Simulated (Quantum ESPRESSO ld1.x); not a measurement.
The radium ion Ra+, configuration [Rn] 7s1 (the NIST ground configuration).

All-electron calculation, non-relativistic Kohn-Sham, LDA (Slater exchange, Perdew-Zunger correlation), spin-unpolarised, spherical densities, point nucleus; relativity is left out, which matters for an element this heavy. Program: ld1.x of Quantum ESPRESSO 7.5.

Energy parts (eV):
| part | energy |
|---|---|
| total | -628269.43 |
| kinetic | 628085.70 |
| electron-nucleus | -1491271.38 |
| Hartree | 245678.61 |
| exchange-correlation | -10762.36 |

Orbitals (lengths in bohr, moments of r in powers of bohr):
orbital  occ.  eigenvalue (eV)      <r^2>
1s          2       -91510.075  0.0003951
2s          2       -15709.064   0.006089
2p          6       -15176.049   0.004475
3s          2        -3886.558    0.03699
3p          6        -3627.801    0.03382
3d         10        -3142.983    0.02571
4s          2         -944.813     0.1697
4p          6         -827.684     0.1713
4d         10         -609.637     0.1727
4f         14         -309.575     0.1702
5s          2         -199.566     0.7520
5p          6         -156.245     0.8347
5d         10          -82.023      1.104
6s          2          -33.848      3.920
6p          6          -22.473      5.122
7s          1           -7.195      24.29

The highest occupied level is 7s at -7.195 eV. Virial ratio -V/T = 2.00029.

Cost: the run behind this took 0.65 s (wall time) on one thread (processor not recorded).
